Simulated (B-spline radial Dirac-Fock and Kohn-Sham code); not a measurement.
**Internal conversion coefficients of Cm at 343 keV**

Z = 96 (curium), transition energy 343 keV. These are calculated numbers from a radial B-spline solver; the model is a Dirac-Hartree-Slater potential of the neutral atom with a Latter tail (no hole, which puts coefficients of high multipoles low close above an edge), finite nucleus with surface currents. Subshells that would emit electrons below 1 keV are left out.

Input file task.json (cfg lists n, l and occupation; rrms is the nuclear radius in fm):

```json
{"items": [{
  "Z": 96,
  "q": 0,
  "cfg": [[1, 0, 2], [2, 0, 2], [2, 1, 6], [3, 0, 2], [3, 1, 6], [3, 2, 10], [4, 0, 2], [4, 1, 6], [4, 2, 10], [4, 3, 14], [5, 0, 2], [5, 1, 6], [5, 2, 10], [5, 3, 7], [6, 0, 2], [6, 1, 6], [6, 2, 1], [7, 0, 2]],
  "A": 247,
  "rrms": 5.8153,
  "do": "conversion",
  "gamma": [343.0],
  "edges": {"K": 128241.0, "L1": 24526.0, "L2": 23651.0, "L3": 18970.0, "M1": 6337.0, "M2": 5937.0, "M3": 4838.0, "M4": 4224.0, "M5": 4009.0, "N1": 1684.0, "N2": 1498.0, "N3": 1207.0, "N4": 916.0, "N5": 862.0, "N6": 484.0, "N7": 470.0, "O1": 383.0, "O2": 313.0, "O3": 229.0, "O4": 124.0, "O5": 110.0, "P1": 60.11}
}]}
```

Run with: `python xray2_run.py task.json out`

| subshell | electron energy (keV) | E1 | E3 | E4 | M2 | M3 |
| --- | --- | --- | --- | --- | --- | --- |
| K | 214.76 | 0.0259 | 0.160 | 0.387 | 2.05 | 4.19 |
| L1 | 318.47 | 0.00362 | 0.0825 | 0.402 | 0.529 | 1.71 |
| L2 | 319.35 | 0.00106 | 0.414 | 2.50 | 0.0911 | 0.397 |
| L3 | 324.03 | 0.000583 | 0.0940 | 0.492 | 0.0367 | 0.568 |
| M1 | 336.66 | 0.000845 | 0.0239 | 0.125 | 0.135 | 0.466 |
| M2 | 337.06 | 0.000271 | 0.118 | 0.742 | 0.0257 | 0.116 |
| M3 | 338.16 | 0.000159 | 0.0280 | 0.149 | 0.0110 | 0.178 |
| M4 | 338.78 | 4.70e-06 | 0.000627 | 0.0176 | 0.000197 | 0.00348 |
| M5 | 338.99 | 5.06e-06 | 0.000543 | 0.00922 | 1.47e-05 | 0.000781 |
| total |  | 0.0329 | 0.985 | 5.21 | 2.94 | 7.92 |

Q: For a pure E4 transition, what fraction of decays emits a photon?

A: 1/(1 + α) = 0.161 with the total α = 5.21; the total includes the outer subshells that are not listed.
